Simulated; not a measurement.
Reactions of `ClB1CO[SiH2]1`.

Program: an electronic-structure code. Geometries: PBE0-D4/def2-TZVP. ΔE: electronic, gas phase. CBS: MP2 limit from def2 TZ/QZ plus the TZ coupled-cluster correction, frozen cores. This one scheme is used for every species, atoms too. No spin–orbit coupling; open shells (•) take unrestricted orbitals. Spin–orbit coupling would lower the free atoms: a little for B, C, Cl, O, Si. One conformer a species, not always the lowest.

**Question.** Order these by ΔE at CCSD(T)/CBS, lowest first. (Best estimate.)
A. `ClB1CO[SiH2]1` + `F[SiH3]` → `F[SiH2]B1CO[SiH2]1` + HCl
B. `ClB1CO[SiH2]1` → `O[SiH]1CB1Cl`
C. `ClB1CO[SiH2]1` → `Cl[SiH]1BCO1`
D. `ClB1CO[SiH2]1` + `CC[SiH2]F` → `F[SiH2]B1CO[SiH2]1` + `CCCl`
E. `ClB1CO[SiH2]1` + H₂ → `B1CO[SiH2]1` + HCl
F. `ClB1CO[SiH2]1` → B• + C• + Cl• + 4 H• + O• + Si•

**Answer.** B (-5.4 kcal/mol), C (-3.0 kcal/mol), E (+18.9 kcal/mol), A (+25.8 kcal/mol), D (+39.2 kcal/mol), F (+783.9 kcal/mol).

Largest T1 diagnostic: 0.014, for B•.

Wall-clock times of runs on species here: PBE0-D4/def2-TZVP vibrational analysis (8 runs), 0.15 s to 3.5 min each. They ran on 2 to 4 threads of various AMD EPYC and Arm Neoverse processors (where recorded), plus one NVIDIA H100 GPU for one of the runs. Some shared hosts and GPUs; development build.
